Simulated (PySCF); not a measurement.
All values below come from PBE-D3(BJ)/def2-TZVP // B3LYP-D3(BJ)/def2-TZVP (PySCF). Isolated molecules, 0 K electronic values unless said otherwise. 

Reference species (SMILES): `CB(C)C` (neutral, multiplicity 1).

| Quantity | Value |
|---|---|
| dipole moment | 0.09 D |

Changed species: `B(C)([SiH3])C` (whole molecule; the reference has whole molecule).

**Question.** What does the change do to the dipole moment?

**Answer.** the dipole moment increases by 1.30 D, to 1.39 D.
